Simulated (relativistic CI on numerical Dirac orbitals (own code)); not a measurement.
Method of calculation: Dirac-Coulomb-Breit CI, orbitals from a KLI potential per configuration, a model potential for QED, unscaled Slater integrals (own radial code, finite nucleus).

The strongest absorption lines from the ground level of an ion, among the configurations computed and to levels below about 1030 eV (vacuum wavelength in Å, gf): 25.281 (0.2), 34.044 (1.2), 46.038 (3.8), 73.227 (3.2), 96.194 (0.034).

Problem. Which ion is it?
A. Md XXXIV
B. Bh XL
C. Md XXXVI
D. Md XXXII

Solution. A. Md XXXIV has 68 electrons and the ground level 5s2.5p6 1S_0; the strongest line goes to 5s2.5p5.5d 1P°_1. The pattern of lines fixes the number of electrons, and along that sequence the line energies rise steadily with the charge (about as its square where n changes within one kind of shell, about linearly where n is kept but much faster in heavy ions where fine structure, which grows about as Z⁴, sets the gap, and irregularly where shells cross), which fixes Z. Configurations outside the model, such as inner-shell arrays, can give stronger lines. At this charge energies of transitions that change n are usually good to better than 1 %, and those within a shell (Δn = 0) to a few per cent.

LS names give the leading component of a level, which can be under half, so a name can repeat, a term be missing and a line seem to break the LS rules.

Timing: the run behind this took 2.3 s on one thread of Arm Neoverse N1. The host was shared with other jobs, which can slow a run.
